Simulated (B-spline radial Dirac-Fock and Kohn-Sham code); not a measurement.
Binding energies of Md⁵¹⁺

System: the Md⁵¹⁺ ion, configuration [Kr] 4d10 4f4; nuclear rms radius 5.8921 fm (A = 258).

The run's input, task.json:

```json
{"items": [{
  "Z": 101,
  "q": 51,
  "cfg": [[1, 0, 2], [2, 0, 2], [2, 1, 6], [3, 0, 2], [3, 1, 6], [3, 2, 10], [4, 0, 2], [4, 1, 6], [4, 2, 10], [4, 3, 4]],
  "A": 258,
  "rrms": 5.8921,
  "do": ["binding"]
}]}
```

Launch: `python xray_run.py task.json out`

The computed values come from a radial atomic solver: Dirac-Fock energy differences between relaxed states, corrected for Breit and QED terms. Correlation energy is missing from these numbers. Energies are counted from the vacuum level.

All terms are in eV, carry their sign (relaxation lowers the binding energy) and add up to the binding energy; ⟨r⟩ is the mean radius of the orbital in the initial state.

```
subshell  −ε (Koopmans)  relaxation    Gaunt  retardation  self-energy  vacuum polarisation  binding energy  ⟨r⟩ (bohr)
       K       149118.2      -83.64  -741.88        72.37      -505.28               146.22        148006.0       0.012
      L1        31060.2      -38.43   -97.04         8.00       -88.59                25.19         30869.3       0.049
      L2        30112.1      -44.90  -160.99        14.11       -12.50                 4.23         29912.0       0.039
      L3        23946.0      -36.85   -97.09        24.31        -8.36                -0.68         23827.3       0.050
      M1         9917.9      -13.40   -21.41         1.91       -21.11                 6.08          9869.9       0.127
      M2         9487.2      -14.90   -34.23         2.43        -3.62                 1.15          9438.1       0.118
      M3         7999.6      -11.79   -20.54         5.30        -2.43                -0.20          7969.9       0.138
      M4         7344.3      -14.77   -15.43         1.53         1.11                -0.23          7316.5       0.118
      M5         7062.1      -13.72   -11.22         1.67         0.43                -0.21          7039.1       0.124
      N1         4248.2       -2.56    -6.66         0.68        -6.48                 1.87          4235.1       0.263
      N2         4047.6       -2.78   -10.26         0.80        -1.09                 0.36          4034.6       0.259
      N3         3588.0       -2.05    -6.04         1.69        -0.76                -0.07          3580.8       0.290
      N4         3276.8       -2.38    -4.30         0.51         0.31                -0.07          3270.8       0.279
      N5         3190.8       -2.13    -3.08         0.57         0.10                -0.06          3186.2       0.288
    N6,7         2817.7       -2.69    -1.02         0.18         0.26                -0.05          2814.4       0.265
```

For the deepest level, K (1s), the Breit terms make up -0.452 % of the binding energy, QED -0.243 % and orbital relaxation -0.057 %.

Spin-orbit splittings: 2p 6084.7 eV, 3p 1468.1 eV, 3d 277.4 eV, 4p 453.9 eV, 4d 84.65 eV.

Going to the tabulated ground configuration of the next ion removes an electron from N6,7 (4f), computed at 2814.4 eV. NIST lists 2760 ± 140 eV as the ionisation energy of this species (theoretical), -54.35 eV from the computed value, within the stated uncertainty.
